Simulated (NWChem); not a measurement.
|  | SMILES | formula | geometry optimised at |
|---|---|---|---|
| A | [Be]([NH2])[NH2] | BeN2H4 | PBE0/def2-SVP |
| B | C#CB(F)C=C | C4H4BF | PBE0/def2-SVP |
| C | B(O)(Br)O | BH2O2Br | PBE0/def2-SVP |
| D | [F][Zn]1[NH]C=[NH]->1 | CH3FN2Zn | B3LYP/6-31G* (spherical d) |

### Question
Rank by dipole moment, lowest first, as NWChem gives it at PBE0/6-31G*. Flexible species stand in one conformer each, which need not be the lowest.

### Answer
A (0.00 D), B (1.31 D), C (2.38 D), D (4.89 D)
